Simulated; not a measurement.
Values are calculated unless marked as measured or tabulated.
Problem. The mean radii <r> (bohr) of the occupied orbitals of an atom or ion are listed with their occupations. Code: a radial shooting solver on a logarithmic mesh with Libxc functionals. Model: non-relativistic Kohn-Sham, TPSS, spin-polarised, spherical densities, point nucleus; meta-GGA in the generalised Kohn-Sham scheme.

| orbital | occ. | <r> |
|---|---|---|
| 1s down | 1 | 0.01481 |
| 1s up | 1 | 0.01481 |
| 2s up | 1 | 0.06175 |
| 2s down | 1 | 0.06175 |
| 2p up | 3 | 0.05202 |
| 2p down | 3 | 0.05202 |
| 3s up | 1 | 0.1525 |
| 3s down | 1 | 0.1525 |
| 3p up | 3 | 0.1442 |
| 3p down | 3 | 0.1442 |
| 3d up | 5 | 0.1245 |
| 3d down | 5 | 0.1245 |
| 4s up | 1 | 0.3187 |
| 4s down | 1 | 0.3186 |
| 4p up | 3 | 0.3165 |
| 4p down | 3 | 0.3164 |
| 4d up | 5 | 0.3090 |
| 4d down | 5 | 0.3090 |
| 4f up | 7 | 0.2889 |
| 4f down | 7 | 0.2889 |
| 5s up | 1 | 0.6243 |
| 5s down | 1 | 0.6238 |
| 5p up | 3 | 0.6398 |
| 5p down | 3 | 0.6393 |
| 5d up | 5 | 0.6747 |
| 5d down | 5 | 0.6744 |
| 5f up | 3 | 0.7482 |
| 6s up | 1 | 1.128 |
| 6s down | 1 | 1.133 |

Name the element and its charge. Open shells, if any, are filled with parallel spins first.

Solution. Z = 102, nobelium, charge +19: No19+ in [Hg] 5f3. The 1s radius gives Z: for a bare nucleus <r> = 1.5/Z, 0.01471 bohr for Z = 102, and screening makes it slightly larger (0.01481 here). The occupations add up to 83, and the charge is Z minus that.

Time and hardware: the calculation behind this needed 0.29 s (wall time) on one thread (processor not recorded).
